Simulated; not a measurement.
Ru3C9Se2O9, relaxed as a singlet with RKS PBE-D4/def2-SVP, starting from the GFN2-xTB geometry. Force threshold 0.03 eV/Å.

In the def2 sets Ru takes a core potential; there is no spin–orbit coupling. Single mean-field runs in def2-SVP are fitted with def2-universal-jkfit.

Start:

```xyz
23

Ru   -0.258   -1.249   -0.481
C     0.276   -2.952    0.076
O     0.620   -3.984    0.423
C    -0.582   -1.885   -2.208
O    -0.764   -2.258   -3.273
C    -2.100   -1.247    0.216
O    -3.047   -1.907    0.264
Ru    2.024    0.438   -0.566
C     2.836    2.087   -0.123
O     3.297    3.088    0.148
C     2.513    0.417   -2.388
O     2.753    0.438   -3.499
C     3.418   -0.700    0.002
O     4.221   -1.397    0.402
Ru   -1.607    0.818    0.997
C    -2.315    0.207    2.643
O    -2.679   -0.159    3.654
C    -3.246    1.348    0.210
O    -4.194    1.694   -0.309
C    -1.034    2.527    1.575
O    -0.656    3.543    1.904
Se   -0.291    1.242   -1.282
Se    0.815   -0.108    1.615
```

Task: Estimate the energy that the relaxation releases and the steps that it takes.

Result: 0.72 eV, in 14 steps; 39 s on 2 threads of AMD EPYC 7R13 on a shared host and a share (18 GiB) of an NVIDIA H100 80GB HBM3. No frequencies were taken in this run, so the end may be a saddle point.

Task: Does the start keep its bonding and symmetry?

Result: Bonds lost: C6–Ru15 (atoms count from 1). Point group Cs at the start, Cs at the end, both within 0.05 Å.

Task: Predict the relaxed structure.

Result: 
```tsv
atom	x (Å)	y (Å)	z (Å)
Ru1	-0.414	-1.248	-0.423
C2	0.410	-2.855	0.134
O3	0.932	-3.835	0.470
C4	-0.478	-1.749	-2.244
O5	-0.501	-2.051	-3.363
C6	-2.194	-1.731	0.020
O7	-3.259	-2.152	0.223
Ru8	1.942	0.356	-0.576
C9	2.773	1.986	-0.135
O10	3.265	2.997	0.148
C11	2.456	0.302	-2.409
O12	2.762	0.269	-3.526
C13	3.360	-0.800	-0.046
O14	4.217	-1.506	0.282
Ru15	-1.478	0.992	1.028
C16	-2.257	0.343	2.650
O17	-2.715	-0.044	3.639
C18	-3.169	1.455	0.265
O19	-4.186	1.748	-0.204
C20	-1.057	2.698	1.662
O21	-0.771	3.754	2.045
Se22	-0.360	1.193	-1.233
Se23	0.721	-0.124	1.594
```
Bond lengths (bridged metal pairs left out): 9 × C–O 1.16 Å; 9 × C–Ru 1.87 to 1.91 Å; 6 × Ru–Se 2.53 to 2.57 Å.
